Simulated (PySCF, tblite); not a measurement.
Isomers of C6H6F2O. Calculated harmonic vibrations of the isolated species, GFN2-xTB (tblite), most abundant isotopes, no scaling. Against measured fundamentals such values can be off by several per cent, at times by over 20. One conformer each.

Electronic energies: PBE0/pcSseg-1 single points on the GFN2-xTB geometries (PySCF, gas phase).

| SMILES | electronic energy, lowest = 0 (kJ/mol) |
| --- | --- |
| C/C(=C\CF)C(F)=C=O | 100.5 |
| C=C[C@@]1(C(=O)F)C[C@H]1F | 0.0 |
| C=C1C=C(OC(F)F)C1 | 66.1 |

Problem. How do GFN2-xTB zero-point energies change the relative energies?

Solution. 
```json
{"SMILES": "C=C[C@@]1(C(=O)F)C[C@H]1F", "ZPE (kJ/mol)": "276.8", "of it from modes above 1550 cm⁻¹": "132.4", "electronic (kJ/mol)": "0.0", "with ZPE, lowest = 0 (kJ/mol)": "0.0", "lowest mode (cm⁻¹)": "45", "rings": "1"}
{"SMILES": "C=C1C=C(OC(F)F)C1", "ZPE (kJ/mol)": "277.4", "of it from modes above 1550 cm⁻¹": "129.8", "electronic (kJ/mol)": "66.1", "with ZPE, lowest = 0 (kJ/mol)": "66.8", "lowest mode (cm⁻¹)": "37", "rings": "1"}
{"SMILES": "C/C(=C\\CF)C(F)=C=O", "ZPE (kJ/mol)": "273.8", "of it from modes above 1550 cm⁻¹": "131.3", "electronic (kJ/mol)": "100.5", "with ZPE, lowest = 0 (kJ/mol)": "97.5", "lowest mode (cm⁻¹)": "37", "rings": "0"}
```

The zero-point energies span 3.6 kJ/mol, from `C/C(=C\CF)C(F)=C=O` to `C=C1C=C(OC(F)F)C1`. The order is unchanged.

Problem. And how do the electronic energies of GFN2-xTB itself compare?

Solution. `C=C[C@@]1(C(=O)F)C[C@H]1F` 0.0; `C=C1C=C(OC(F)F)C1` 28.8; `C/C(=C\CF)C(F)=C=O` 41.7 kJ/mol, lowest = 0. Against the energies above, taken from the same isomer `C=C[C@@]1(C(=O)F)C[C@H]1F`, the largest difference is 58.8 kJ/mol.

Wall-clock times with 15 atoms in the input: PBE0/pcSseg-1 NMR shielding in PySCF (3 runs), 26 to 44 s each. They ran on one thread of various Arm Neoverse processors. The hosts were shared, so the times are rough.
